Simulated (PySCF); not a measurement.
These 2 structures share the formula C4H8O2S. Computed with PBE0-D3(BJ)/def2-SVP geometry optimisation, gas phase in PySCF. One conformer each; no zero-point energy, no entropy. No frequencies were run at this level. Point groups hold within 0.08 Å.

Question: Rank from lowest to highest electronic energy at this level (kJ/mol).
A. `[O:1]=[S:2]1(=[O:3])[CH2:4][CH2:5][CH2:6][CH2:7]1` with O1–S2–C4–C5 99°, S2–C4–C5–C6 38°, C4–C5–C6–C7 -50°, C5–C6–C7–S2 37° (sulfolane)
B. `[CH2:1]=[CH:2][S:3](=[O:4])(=[O:5])[CH2:6][CH3:7]` with C1–C2–S3–O4 1°, C2–S3–C6–C7 -68°

Answer: A (0.0), B (98.0).

As drawn, the higher has a C=C bond outside aromatic rings, which the lower lacks.

```
        SMILES      E (Eh)  E rel (kJ/mol)  dipole (D)  point group     A, B, C (MHz)
 O=S1(=O)CCCC1  -704.99496             0.0        5.09           C2  3717, 2021, 1886
C=CS(=O)(=O)CC  -704.95763            98.0        4.49           C1  3152, 1859, 1612
```

Cost: of two timed runs behind this (PBE0-D3(BJ)/def2-SVP geometry optimisation; inputs of 15 atoms), the shorter took 83 s of wall time and the longer 1.7 min, on one thread of Arm Neoverse V1 (where recorded). Some hosts were shared with other jobs, which can slow a run.
